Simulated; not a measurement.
No XXXIX, configuration [Kr] 4d10 4f14 5s2 5p2 (the NIST ground configuration).

Method: scalar-relativistic Kohn-Sham, SCAN, spin-polarised, spherical densities, finite nucleus; open shells are filled with parallel spins first (spin-orbit coupling, left out, can overturn this in heavy ions); meta-GGA in the generalised Kohn-Sham scheme; Fermi nuclear charge, rms radius 5.9 fm (estimated from 0.836 A^(1/3) + 0.57 fm); computed with a radial shooting solver on a logarithmic mesh with Libxc functionals.

Energy parts (hartree):
| part | energy |
|---|---|
| total | -35831.1663 |
| kinetic | 44441.7557 |
| electron-nucleus | -89616.0502 |
| Hartree | 9862.7031 |
| exchange-correlation | -519.5748 |

Orbitals (lengths in bohr, moments of r in powers of bohr; r(max) is where P^2 peaks):
orbital  occ.  eigenvalue (hartree)    r(max)      <r^2>
1s up       1             -5564.084  0.006631  0.0001927
1s down     1             -5564.050  0.006631  0.0001927
2s up       1             -1124.121   0.04081   0.002834
2s down     1             -1124.097   0.04081   0.002834
2p up       3             -904.4502   0.03611   0.002704
2p down     3             -904.4163   0.03611   0.002704
3s up       1             -327.8470    0.1163    0.01816
3s down     1             -327.8168    0.1164    0.01816
3p up       3             -267.9944    0.1218    0.02041
3p down     3             -267.9629    0.1218    0.02040
3d up       5             -224.2601    0.1003    0.01717
3d down     5             -224.2259    0.1003    0.01717
4s up       1             -121.1372    0.2571    0.08080
4s down     1             -121.1028    0.2572    0.08086
4p up       3             -101.3659    0.2791    0.09635
4p down     3             -101.3430    0.2793    0.09632
4d up       5             -84.44541    0.2805     0.1025
4d down     5             -84.40498    0.2806     0.1023
4f up       7             -67.85087    0.2375    0.09282
4f down     7             -67.79263    0.2374    0.09253
5s up       1             -58.94612    0.5022     0.2857
5s down     1             -58.64048    0.5014     0.2846
5p up       2             -51.56052    0.5517     0.3409

The highest occupied level is 5p up at -1403.0 eV. The density falls to 0.001 e/bohr^3 at r = 1.21 bohr. Summed over all electrons, <r^2> = 4.666 bohr^2, which gives a Langevin (diamagnetic) susceptibility term of -3.7 x 10^-6 cm^3/mol. The electron density at the nucleus is 1.636e+07 e/bohr^3 (large components only). For comparison, the ionisation energy in NIST's Atomic Spectra Database is 1500 eV (theoretical). In exact Kohn-Sham theory the highest level is minus the ionisation energy, but local and semilocal functionals leave it too shallow, through self-interaction and a potential that decays too fast; potentials with the right tail come closer. The spin density at the nucleus is -76.3 e/bohr^3 (1s -38.4, 2s 20.6, 3s 68.1, 4s 141.6, 5s -268.1).

Empty levels of this run are not shown, since the potential may be unsettled where no density lies.

The run behind this needed 0.26 s on one thread (processor not recorded).
